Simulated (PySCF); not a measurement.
Calculation: PBE-D3(BJ)/def2-TZVP // PBE0-D3(BJ)/def2-TZVP in PySCF 2.14.0. Gas-phase values, no solvent. 

Reference species (SMILES): `CC(C)=[SiH2]` (neutral, multiplicity 1).

```json
{
  "HOMO": "-4.96 eV",
  "HOMO–LUMO gap": "3.20 eV"
}
```

Changed species: `C[SiH]1CC1`.

Question: Predict the effect on the HOMO and HOMO–LUMO gap.

Answer: the HOMO falls by 0.56 eV, to -5.52 eV; the HOMO–LUMO gap increases by 2.38 eV, to 5.58 eV.
